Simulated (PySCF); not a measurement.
Input for PySCF:
```python
from pyscf import gto, scf, dft, solvent

mol = gto.M(
    atom='''
C    -2.214453    0.797938    0.125554
C    -1.754177   -0.562609   -0.435624
C    -0.329035   -0.556043   -0.829787
C     0.749883   -1.067623    0.042241
C     1.964998   -0.129436    0.109949
C     1.615546    1.199133    0.767059
H    -1.644467    1.049077    1.016462
H    -2.064179    1.580486   -0.614414
H    -3.270221    0.761414    0.384630
H    -1.927905   -1.325603    0.327394
H    -2.381594   -0.793404   -1.302833
H    -0.054883   -0.103470   -1.768339
H     0.362829   -1.240506    1.049880
H     1.108415   -2.038932   -0.334800
H     2.333084    0.050130   -0.902331
H     2.762740   -0.617636    0.674385
H     0.824595    1.696064    0.210296
H     1.270787    1.040953    1.787052
H     2.484228    1.853274    0.796267
''',
    basis='6-31g',
    charge=0,
    spin=1,
    verbose=3,
)

mf = dft.UKS(mol)
mf.xc = 'b3lyp'
mf = mf.PCM()
mf.with_solvent.method = 'IEF-PCM'
mf.with_solvent.eps = 4.7113
mf.with_solvent.r_probe = 0.5
mf.kernel()
```

Q: What does this run give for the HOMO energy, Mulliken (on the basis functions themselves) charges in atom order, number of basis functions, <S^2>?

A: 
- HOMO energy = -4.61 eV
- Mulliken (on the basis functions themselves) charges in atom order = C1 -0.40, C2 -0.30, C3 -0.05, C4 -0.28, C5 -0.24, C6 -0.40, H7 0.14, H8 0.13, H9 0.13, H10 0.13, H11 0.13, H12 0.11, H13 0.13, H14 0.13, H15 0.13, H16 0.12, H17 0.14, H18 0.13, H19 0.13
- number of basis functions = 80
- <S^2> = 0.754

These values belong to the state on which the SCF converged, which isn't shown to be the lowest.
